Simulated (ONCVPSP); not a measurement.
**Building the ONCV potential for astatine (PBEsol, scalar-relativistic).**

```json
{
  "Element": "At",
  "Generator": "ONCVPSP 4.0.1",
  "Type": "optimised norm-conserving Vanderbilt (ONCV)",
  "Functional": "PBEsol",
  "Relativity": "scalar-relativistic",
  "Frozen core": "[Kr] 4d10 4f14",
  "Valence charge": "25",
  "Reference configuration": "5s2 5p6 5d10 6s2 6p5",
  "Partial waves": "5s+6s: rc 1.45 bohr, ncon 4, nbas 7, qcut 10.8 1/bohr, 2 projectors; 5p+6p: rc 1.70 bohr, ncon 4, nbas 9, qcut 7.1 1/bohr, 2 projectors; 5d: rc 1.45 bohr, ncon 5, nbas 10, qcut 12.7 1/bohr, local",
  "Local potential": "the d channel",
  "Core correction": "none"
}
```

Poles of the logarithmic derivatives, all-electron (AE) and pseudo (PS). s: poles at -6.6 (AE) and -6.6 (PS) Ha. p: poles at -4.1, 4.7 (AE) and -4.1, 4.8 (PS) Ha. d: poles at -0.2 (AE) and -0.2 (PS) Ha. Test radii: s 1.47, p 1.72, d 1.47 bohr.

- Cutoffs needed: 43 Ha and 57 Ha (the cutoffs (Ha) at which the residual kinetic energy of the hardest occupied pseudo-wave falls to 1 and 0.1 mHa per electron)
- Ghost test: no bound ghost flagged; no localised positive-energy state flagged
- Largest excitation error: -32 meV (all-electron minus pseudo) for 5s2 5p6 5d10 6s2 6p2, out of 4 test configurations

Cost: the ONCVPSP run behind this took 4.3 s of wall time on one thread (processor not recorded).
